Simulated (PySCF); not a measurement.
## A survey of $^{29}$Si NMR shifts

PySCF calculation with shielding tensors at PBE0/pcSseg-1 (GIAO) and GFN2-xTB geometry; no solvent, relativity neglected, averaged over atoms made equivalent by symmetry, fast rotation or ring inversion, one computed conformer.

Shieldings were converted by a linear fit to measured shifts: $^{29}$Si: δ = 279.94 − 0.822σ (rms 8.9 ppm, 72 shifts, 25.8 ppm with the 6 outliers that the fit left out vs TMS, solution or neat liquid). Occasional misses reach two or three times the rms, and more in compound classes unlike the fitted ones.

**Question.** Give the $^{29}$Si shifts of `C[C@@H](CF)[C@@H](O[SiH3])C(=O)O`, `C=C[Si@@H](C(=C)O[SiH3])C(F)F`, `C/N=C/C#CC1=C[SiH2][C@H]1C`, `COC(=O)c1oc([SiH3])cp1`, `C=CC/C=C/C(C#N)=C\[SiH3]`.

**Answer.** 
```
                                                                compound                                       environment  δ (ppm)
                                        C[C@@H](CF)[C@@H](O[SiH3])C(=O)O                          silicon bonded to O, 3 H    -40.7
[CH2:1]=[CH:2][Si@@H:3]([C:4](=[CH2:5])[O:6][SiH3:7])[CH:8]([F:9])[F:10]                     Si3: silicon bonded to 3 C, H    -42.5
[CH2:1]=[CH:2][Si@@H:3]([C:4](=[CH2:5])[O:6][SiH3:7])[CH:8]([F:9])[F:10]                     Si7: silicon bonded to O, 3 H    -43.5
                                              C/N=C/C#CC1=C[SiH2][C@H]1C  silicon bonded to 2 C, 2 H, in a 4-membered ring    -39.9
                                                  COC(=O)c1oc([SiH3])cp1                          silicon bonded to C, 3 H    -74.5
                                                C=CC/C=C/C(C#N)=C\[SiH3]                          silicon bonded to C, 3 H    -78.7
```

**Question.** Order these by $^{29}$Si shift, lowest first.
A. CS[Si@H]1C=CC=C1C(F)(F)F
B. C#C[Si@]1(C)C[C@@H](CC#N)C1
C. N#CCC1=C[SiH2][C@H]2C[C@@H]1C2
D. CC(=O)[C@@H]1C[C@]1([SiH3])CC#N
E. CCC/C=C\[Si@@H](C#N)C=O
F. C=C[Si@@H]1OCCS1

**Answer.** E (-76.6 ppm, silicon bonded to 3 C, H), D (-52.6 ppm, silicon bonded to C, 3 H), C (-44.3 ppm, silicon bonded to 2 C, 2 H, in a 6-membered ring), B (-26.7 ppm, silicon bonded to 4 C, in a 4-membered ring), A (-12.6 ppm, silicon bonded to 2 C, S, H, in a 5-membered ring), F (-1.8 ppm, silicon bonded to C, O, S, H, in a 5-membered ring).

Timing: 11 timed runs behind this (PBE0/pcSseg-1 NMR shielding; inputs of 15 to 21 atoms) needed 48 s to 2.8 min of wall time each (median 74 s), on one thread of various Arm Neoverse and Intel Xeon processors (where recorded). Some hosts were shared, so the times are rough.
